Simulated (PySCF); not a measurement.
These 2 structures share the formula C6H8CuN (singlet state). Method used: PBE0-D3(BJ)/def2-SVP geometry optimisation, gas phase (PySCF 2.14.0). Energies are electronic, without zero-point or thermal terms, for one conformer each. No frequencies were run at this level. Point groups hold within 0.08 Å.

Task: Order them by energy at this level, lowest first, and give relative energies in kcal/mol.
A. Cu(NH3)Ph, `[NH3]->[Cu][c]1ccccc1`
B. `[CH3][Cu]<-[n]1ccccc1` (Cu(py)Me)

Result: A (0.0), B (8.0).

```tsv
SMILES	E (Eh)	E rel (kcal/mol)	dipole (D)	point group	A, B, C (MHz)
[NH3]->[Cu][c]1ccccc1	-1927.72746	0.0	8.18	near Cs	5594, 714.2, 635.5
[CH3][Cu]<-[n]1ccccc1	-1927.71465	8.0	7.77	Cs	5772, 749.0, 665.7
```

Task: How do the relative energies change in single points at B3LYP/pcSseg-1 (pcSseg-2 on Cu) (no added dispersion term) on the same geometries?

Result: 
| SMILES | PBE0-D3(BJ)/def2-SVP (kcal/mol) | B3LYP/pcSseg-1 (pcSseg-2 on Cu) (kcal/mol) | shift |
| --- | --- | --- | --- |
| [NH3]->[Cu][c]1ccccc1 | 0.0 | 0.0 | 0.0 |
| [CH3][Cu]<-[n]1ccccc1 | 8.0 | 5.4 | -2.6 |

Each column counts from its own lowest isomer. The order is unchanged; the largest shift is 2.6 kcal/mol.

Wall times with 16 atoms in the input: B3LYP/pcSseg-1 Cu:pcSseg-2 NMR shielding (2 runs), 30 to 49 s each; PBE0-D3(BJ)/def2-SVP geometry optimisation (2 runs), 97 s to 3.3 min each. They ran on one thread of Arm Neoverse V1 or Intel Xeon 6975P-C. Each time covers all that its run computed. The hosts were shared with other jobs.
